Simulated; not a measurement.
C₁₀H₂₈Si₁₁⁺, a nanocrystal cut from wurtzite SiC (hydrogen-capped). Charge 1, multiplicity 2. Geometry PBE-D4/def2-SVP, that of the neutral singlet; atoms count from 1.

```xyz
49

Si    1.7294   -1.9511   -2.7494
C     1.6142   -0.1196   -2.2412
Si   -2.0079    0.4134   -2.5099
C    -2.0415    2.2621   -2.0573
Si   -1.1203   -2.4122   -1.5896
C     0.6924   -2.9737   -1.5223
C    -1.2252   -0.5788   -1.0867
Si    0.5260    0.0912   -0.7055
Si   -1.3815    2.5349   -0.3024
C     0.4145    1.9326   -0.1990
Si    1.3838   -2.7623    0.2335
C     1.2730   -0.9279    0.7313
Si    3.0171   -0.2889    1.1467
Si    1.1437    2.1822    1.5346
C     2.9354    1.5668    1.5628
Si   -2.3191   -0.3548    0.4626
C    -2.3807    1.5011    0.9400
C    -1.5615   -1.3455    1.8874
Si    0.1764   -0.7033    2.2786
Si   -1.7078    1.7898    2.6908
C     0.0810    1.1573    2.7310
H     1.1984   -2.1479   -4.1464
H     3.1613   -2.4212   -2.7151
H     1.1919    0.4802   -3.0747
H     2.6281    0.2807   -2.0298
H    -1.2240    0.1935   -3.7802
H    -3.4074   -0.0961   -2.7469
H    -1.4221    2.8439   -2.7729
H    -3.0774    2.6553   -2.1326
H    -1.6599   -2.5936   -2.9885
H    -1.9634   -3.2709   -0.6772
H     0.7466   -4.0489   -1.8033
H    -1.4627    3.9981    0.0616
H     1.0230    2.5213   -0.9222
H     2.8221   -3.2209    0.2752
H     0.6160   -3.6311    1.2013
H     3.9429   -0.5297   -0.0201
H     3.5547   -1.0683    2.3205
H     1.0895    3.6415    1.9182
H     3.5316    2.1512    0.8298
H     3.3797    1.7541    2.5633
H    -3.7161   -0.8325    0.1499
H    -3.4394    1.8417    0.9074
H    -1.5176   -2.4222    1.6205
H    -2.2056   -1.2600    2.7889
H     0.7906   -1.4622    3.4295
H    -1.7496    3.2600    3.0303
H    -2.5542    1.0761    3.7173
H     0.4814    1.2941    3.7600
```

Single mean-field runs in def2-TZVP are fitted with def2-universal-jkfit.

(1) Estimate the Mulliken populations of the heavy atoms from the PBE0/def2-TZVP orbitals of the program.

(2) Where does the spin sit?

(3) And the Mayer bond orders between heavy atoms (over 0.3)?

## Answers

(1) 
| atom | charge (e) | spin (α − β) |
| --- | --- | --- |
| Si1 | 0.17 | 0.00 |
| C2 | -0.37 | 0.00 |
| Si3 | 0.06 | 0.02 |
| C4 | -0.37 | 0.06 |
| Si5 | 0.04 | 0.00 |
| C6 | -0.34 | 0.04 |
| C7 | 0.07 | 0.14 |
| Si8 | -0.29 | 0.03 |
| Si9 | 0.12 | 0.02 |
| C10 | -0.07 | 0.08 |
| Si11 | 0.04 | 0.00 |
| C12 | 0.07 | 0.14 |
| Si13 | 0.06 | 0.02 |
| Si14 | 0.12 | 0.02 |
| C15 | -0.37 | 0.06 |
| Si16 | 0.08 | 0.00 |
| C17 | -0.25 | 0.02 |
| C18 | -0.38 | 0.09 |
| Si19 | 0.08 | 0.00 |
| Si20 | 0.09 | 0.02 |
| C21 | -0.25 | 0.02 |
Mulliken values depend strongly on the basis.

(2) Summed by element: Si 0.14, C 0.65, H 0.21, of 1 unpaired in all. Largest on single atoms: C12 0.14, C7 0.14, C18 0.09.

(3) Si1–C2 0.95 (1.90 Å); Si1–C6 0.94 (1.90 Å); C2–Si8 1.09 (1.89 Å); Si3–C4 0.97 (1.90 Å); Si3–C7 0.82 (1.90 Å); C4–Si9 0.95 (1.89 Å); Si5–C6 0.96 (1.90 Å); Si5–C7 0.89 (1.90 Å); C6–Si11 0.96 (1.90 Å); C7–Si8 0.82 (1.91 Å); C7–Si16 0.86 (1.91 Å); Si8–C10 0.98 (1.91 Å); Si8–C12 0.82 (1.91 Å); Si9–C10 0.86 (1.90 Å); Si9–C17 0.94 (1.90 Å); C10–Si14 0.86 (1.90 Å); Si11–C12 0.89 (1.90 Å); C12–Si13 0.82 (1.90 Å); C12–Si19 0.86 (1.91 Å); Si13–C15 0.97 (1.90 Å); Si14–C15 0.95 (1.89 Å); Si14–C21 0.94 (1.90 Å); Si16–C17 0.97 (1.92 Å); Si16–C18 0.94 (1.89 Å); C17–Si20 0.92 (1.90 Å); C18–Si19 0.94 (1.89 Å); Si19–C21 0.97 (1.92 Å); Si20–C21 0.92 (1.90 Å).
